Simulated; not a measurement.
Correlation energies from several functionals, in hartree. Species: Al+ [Ne] 3s2; Rf3+ [Rn] 5f14 7s1. All-electron calculation, non-relativistic Kohn-Sham, LDA (Slater exchange, Perdew-Wang correlation), spin-polarised, spherical densities, point nucleus. Program: a radial shooting solver on a logarithmic mesh with Libxc functionals. Every spin shell is full or empty, so the densities are truly spherical. Functionals are evaluated on that one density, not self-consistently.

functional       Al+     Rf3+
PW92        -0.93042  -11.073
VWN5        -0.93481  -11.116
PBE         -0.42195  -6.6649
PBEsol      -0.50001  -7.4149
LYP         -0.48179  -5.6733
PW91        -0.46531  -7.1306
AM05        -0.83711  -10.497
OP (B88)    -0.46337  -5.5975
revTPSS     -0.43950  -6.7038
SCAN        -0.42628  -6.7343
r2SCAN      -0.42978  -6.7355

Cost: of two timed runs behind this, the shorter took 0.12 s of wall time and the longer 0.38 s, on one thread (processor not recorded).
